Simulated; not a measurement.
Calculated with an electronic-structure code (gas phase, PBE0-D4/def2-TZVP geometries, no zero-point term in ΔE). CCSD(T)/CBS adds triple-zeta CCSD(T) − MP2 to the extrapolated MP2 energy (def2 sets, frozen cores). DFT in def2-TZVPP. B3LYP here is the variant with VWN-RPA as its local correlation; programs differ in this. For Ge outer-core shells are correlated without core-valence functions, which leaves a few kJ/mol of doubt a bond. Scalar relativity is left out up to krypton. One conformer a species, not always the lowest.

Consider the redistribution: `[CH3][GeH2][CH2]Cl` + `O=[C](O)[GeH3]` → `[CH3][GeH2][C](=O)O` + `Cl[CH2][GeH3]`.

`[CH3][GeH2][CH2]Cl`:

```xyz
11

C    -1.486   -0.175   -0.667
Ge   -0.153   -0.315    0.745
C     1.597    0.276    0.059
Cl    1.495    1.948   -0.557
H    -2.474   -0.440   -0.288
H    -1.238   -0.846   -1.491
H    -1.515    0.848   -1.043
H     0.005   -1.776    1.221
H    -0.517    0.572    1.948
H     2.356    0.261    0.839
H     1.930   -0.354   -0.765
```

`O=[C](O)[GeH3]`:

```xyz
8

O    -1.030   -1.538   -0.521
C    -0.596   -0.423   -0.459
O    -1.037    0.577   -1.244
Ge    0.841    0.186    0.788
H    -1.728    0.207   -1.818
H     2.024    0.699   -0.041
H     0.287    1.316    1.664
H     1.239   -1.025    1.632
```

`[CH3][GeH2][C](=O)O`:

```xyz
11

C    -0.969   -0.632    1.238
Ge    0.539    0.449    0.648
C     0.768    0.323   -1.336
O     1.784    0.561   -1.928
O    -0.365   -0.047   -1.964
H    -1.874   -0.318    0.719
H    -0.786   -1.684    1.019
H    -1.118   -0.517    2.313
H     1.871   -0.012    1.254
H     0.321    1.940    0.953
H    -0.169   -0.064   -2.916
```

`Cl[CH2][GeH3]`:

Cartesian coordinates in Å:
```
Cl -0.070 -0.968 -2.049
C -0.772 -0.237 -0.584
Ge 0.644 0.287 0.675
H -1.359 0.626 -0.895
H -1.441 -0.972 -0.137
H 1.443 -0.960 1.074
H 1.562 1.310 -0.006
H -0.008 0.914 1.921
```

| level | ΔE (kJ/mol) | difference from CCSD(T)/CBS |
| --- | --- | --- |
| PBE0-D4 | 0.4 | 0.6 |
| B3LYP-D4 | 0.4 | 0.6 |
| PBE | -0.3 | -0.1 |
| r2SCAN | 0.2 | 0.4 |
| PBE0 | -0.3 | -0.1 |
| MP2/def2-TZVPP | 0.3 | 0.5 |
| SCS-MP2/def2-TZVPP | 0.0 | 0.2 |
| CCSD(T)/def2-TZVPP | 0.0 | 0.2 |
| MP2/CBS(def2) | 0.1 | 0.3 |
| CCSD/CBS(def2) | -0.4 | -0.2 |
| CCSD(T)/CBS | -0.2 | 0 |

Largest T1 diagnostic among the species: 0.015.

CCSD(T)/CBS has its own doubt, a few kJ/mol and more with outer-core shells, so smaller differences from it don't rank the levels.

Wall-clock times of runs on species here (8 to 11 atoms): PBE0-D4/def2-TZVPP single point (4 runs), 3.2 to 5.5 s each on 2 to 4 threads; B3LYP-D4/def2-TZVPP single point (4 runs), 4.3 to 7 s each on 2 to 4 threads; PBE0-D4/def2-TZVP relaxation (4 runs), 19 s to 2.2 min each on 2 to 4 threads; PBE0-D4/def2-TZVP vibrational analysis (2 runs), 99 s to 2.2 min each on 2 threads; CCSD(T)/def2-TZVPP single point (4 runs), 72 s to 5.6 min each on 2 to 4 threads. The processor was Arm Neoverse V1. The hosts were shared with other jobs. The program was a development build.
